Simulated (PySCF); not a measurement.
C4H4ClF, SMILES ClC(=C)C(=C)F. Atoms are numbered in the order given.

```xyz
10

C     -1.6013     1.1500     0.0000
C     -0.2737     0.9816     0.0000
F      0.5355     2.0570     0.0000
C      0.4858    -0.2724     0.0000
C      1.8270    -0.3281     0.0000
Cl    -0.4658    -1.7330     0.0000
H     -2.0175     2.1589     0.0000
H     -2.2640     0.2864     0.0000
H      2.4008     0.6000     0.0000
H      2.3522    -1.2843     0.0000
```
Charge 0, spin multiplicity 1.

Geometry: r2SCAN-D4/def2-SVP. One conformer was computed; it need not be the lowest.

Method: PySCF with M06-2X/def2-TZVP.

ESP charges are fitted to the potential on shells at 1.4 to 2.0 van der Waals radii. Atomic charges (e):

```tsv
atom	IAO	meta-Löwdin	Mulliken	Löwdin	ESP fit
C1	-0.36	-0.30	-0.36	-0.18	-0.66
C2	0.30	0.29	0.29	-0.33	0.45
F3	-0.28	-0.28	-0.20	0.19	-0.20
C4	-0.02	0.00	0.03	-0.46	-0.08
C5	-0.30	-0.25	-0.31	-0.17	-0.37
Cl6	-0.03	-0.05	-0.08	0.40	-0.05
H7	0.17	0.14	0.16	0.14	0.26
H8	0.18	0.15	0.16	0.14	0.24
H9	0.18	0.15	0.16	0.14	0.20
H10	0.17	0.14	0.16	0.13	0.20
```

Give the Mayer and Wiberg (Löwdin basis) orders of the bonds. (Estimate from the structure and the level; the computed values follow.)


```tsv
bond	Mayer	Wiberg
C1–C2	1.83	2.05
C2–F3	1.01	1.67
C2–C4	1.02	1.21
C4–C5	1.78	2.05
C4–Cl6	1.11	1.62
C1–H7	0.96	0.88
C1–H8	0.95	0.88
C5–H9	0.95	0.87
C5–H10	0.96	0.88
```
